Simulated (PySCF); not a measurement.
# Radial density of Ds⁷⁵⁺ (darmstadtium, charge +75)

BHandHLYP, [Ar] 3d10 4s2 4p5, 2P determinant. All numbers are calculated (PySCF 2.14, the spin-free X2C one-electron Hamiltonian (Gaussian nucleus), in an even-tempered Gaussian basis (17 s from 14 bohr⁻², ratio 2.5; 14 p from 19 bohr⁻², ratio 2.5; 7 d from 33 bohr⁻², ratio 2.5; 4 f from 89 bohr⁻², ratio 2.7; 4 g from 130 bohr⁻², ratio 2.7)).

| r (bohr) | 4πr²ρ (e/bohr) | 4πr²(ρα − ρβ) |
| --- | --- | --- |
| 0.0144 | 148.1 | 1.0598 |
| 0.0242 | 210.7 | 1.3825 |
| 0.0407 | 200.6 | 0.1520 |
| 0.0684 | 170.5 | 1.5410 |
| 0.115 | 172.7 | 0.8395 |
| 0.194 | 60.31 | 4.2022 |
| 0.326 | 16.94 | 2.6914 |
| 0.548 | 0.08974 | 0.0129 |

Densities and radii are taken from the X2C orbitals without a picture-change correction, which distorts them close to the nucleus.

Spin-orbit coupling, absent here, splits the open shell strongly.

Run time: the PySCF run behind this took 3.4 s of wall time on one thread of Intel Xeon 6975P-C. The host was shared, so the time is rough. Work shared with other runs, such as the integrals, isn't counted.
